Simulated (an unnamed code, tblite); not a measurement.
Removing an electron: AlMe2(PH2) (C₂H₈AlP). Charge 0, multiplicity 1. Geometry: r2SCAN-D4/def2-SVP. The unnamed code, gas phase; energy differences of separate SCF runs; the oxidised species was run as a doublet alone.

| atom | x (Å) | y (Å) | z (Å) |
| --- | --- | --- | --- |
| Al1 | -0.098 | 0.102 | 0.054 |
| C2 | 0.579 | 0.348 | -1.767 |
| H3 | -0.119 | 0.968 | -2.360 |
| H4 | 0.714 | -0.601 | -2.311 |
| H5 | 1.544 | 0.883 | -1.783 |
| C6 | -0.694 | -1.645 | 0.707 |
| H7 | 0.123 | -2.388 | 0.655 |
| H8 | -1.500 | -2.039 | 0.061 |
| H9 | -1.073 | -1.640 | 1.742 |
| P10 | -0.407 | 2.001 | 1.390 |
| H11 | 0.098 | 1.394 | 2.582 |
| H12 | 0.832 | 2.616 | 1.031 |

The xTB rows come from tblite.

| level | −HOMO (eV) | vertical IE (eV) | −LUMO (eV) | HOMO–LUMO gap (eV) |
| --- | --- | --- | --- | --- |
| GFN1-xTB | 10.23 | 13.28 | 5.74 | 4.50 |
| GFN2-xTB | 9.45 | 12.16 | 5.81 | 3.64 |
| PBE-D4/def2-TZVP | 5.77 | 8.66 | 1.58 | 4.19 |
| r2SCAN-D4/def2-TZVP | 6.00 | 8.70 | 1.29 | 4.71 |
| PBE0-D4/def2-TZVP | 6.83 | 8.81 | 0.82 | 6.01 |

Relaxing the oxidised species (r2SCAN-D4/def2-SVP) changes its energy by -0.51 eV at PBE-D4/def2-TZVP, so the adiabatic ionisation energy to this nearest minimum is 8.15 eV. At PBE0-D4/def2-TZVP it is 8.14 eV.   Raw xTB energy differences between charge states are shifted by several eV; the methods need an empirical correction for them.

Time and hardware: 11 timed runs behind this (inputs of 12 atoms), on Arm Neoverse V1. Of these: r2SCAN-D4/def2-TZVP single point in the unnamed code (2 runs), 4 to 7 s each on 4 threads. The times give a sense of scale. The hosts were shared, so the times are rough. The unnamed code was a development build.
